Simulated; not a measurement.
Results of a calculation; reference values are marked as such.
The radium ion Ra4+, configuration [Hg] 6p4 (the NIST ground configuration). Level of theory: Dirac Kohn-Sham, PBE, spin-unpolarised, spherical densities, point nucleus; open shells are shared between the two j in proportion to 2j + 1 (a radial shooting solver on a logarithmic mesh with Libxc functionals).

Spin-orbit splittings of the eigenvalues, e(l+1/2) - e(l-1/2), with zeta = 2 splitting/(2l+1) and mean radii in bohr:

shell  occ.  splitting (eV)  zeta (eV)  <r> j=l-1/2  <r> j=l+1/2
2p        6               ?          ?      0.04921      0.05890
3p        6           700.4      466.9       0.1480       0.1655
3d       10           145.2      58.06       0.1431       0.1484
4p        6           178.3      118.9       0.3429       0.3785
4d       10           33.11      13.24       0.3778       0.3888
4f       14           8.233      2.352       0.3849       0.3906
5p        6           39.17      26.12       0.7676       0.8483
5d       10           5.601      2.240       0.9743        1.004
6p        4           6.733      4.489        1.804        1.992

Estimate the 2p splitting.

Answer. 3077 eV (zeta = 2051 eV).

Timing: the run behind this took 0.18 s of wall time on one thread of Arm Neoverse V2. The host was shared with other jobs.
